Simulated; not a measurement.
The einsteinium ion Es48+, 51 electrons, occupied as [Kr] 4d10 4f5.

All-electron calculation, non-relativistic Kohn-Sham, TPSS, spin-polarised, spherical densities, point nucleus; open shells are filled with parallel spins first (spin-orbit coupling, left out, can overturn this in heavy ions); meta-GGA in the generalised Kohn-Sham scheme; relativity is left out, which matters for an element this heavy. Program: a radial shooting solver on a logarithmic mesh with Libxc functionals.

Energy parts (hartree):
part                       energy
total                 -29073.1970
kinetic                29070.0383
electron-nucleus      -64669.9204
Hartree                 6928.2431
exchange-correlation    -401.5579

Orbitals (lengths in bohr, moments of r in powers of bohr; r(90%) holds 90 % of the orbital's charge):
orbital	occ.	eigenvalue (hartree)	r(90%)	<r^4>
1s down	1	-4380.199	0.0271	2.436e-07
1s up	1	-4380.198	0.0271	2.436e-07
2s up	1	-835.7941	0.0975	0.00003763
2s down	1	-835.7781	0.0974	0.00003762
2p up	3	-812.8951	0.0865	0.00002324
2p down	3	-812.8852	0.0864	0.00002323
3s up	1	-272.4538	0.227	0.001142
3s down	1	-272.0217	0.227	0.001139
3p up	3	-261.3103	0.220	0.0009808
3p down	3	-260.9200	0.219	0.0009775
3d up	5	-240.6703	0.196	0.0006130
3d down	5	-240.3884	0.196	0.0006100
4s up	1	-120.4994	0.443	0.01690
4s down	1	-120.1244	0.443	0.01699
4p up	3	-115.2296	0.442	0.01656
4p down	3	-114.8383	0.442	0.01667
4d up	5	-105.6167	0.435	0.01519
4d down	5	-105.1775	0.436	0.01532
4f up	5	-93.02739	0.405	0.01106
4f down	0	-92.46543	0.406	0.01122

The highest occupied level is 4f up at -2531.4 eV. The density falls to 0.001 e/bohr^3 at r = 0.88 bohr. Summed over all electrons, <r^2> = 2.742 bohr^2, which gives a Langevin (diamagnetic) susceptibility term of -2.17 x 10^-6 cm^3/mol. The electron density at the nucleus is 7.018e+05 e/bohr^3. Spin moment in Bohr magnetons: 5. The spin density at the nucleus is -11.36 e/bohr^3 (1s 0.02, 2s -3.05, 3s -23.90, 4s 15.57). For comparison, the ionisation energy in NIST's Atomic Spectra Database is 2490 eV (theoretical). In exact Kohn-Sham theory the highest level is minus the ionisation energy, but local and semilocal functionals leave it too shallow, through self-interaction and a potential that decays too fast; potentials with the right tail come closer.

The run behind this took 0.15 s of wall time on one thread (processor not recorded).
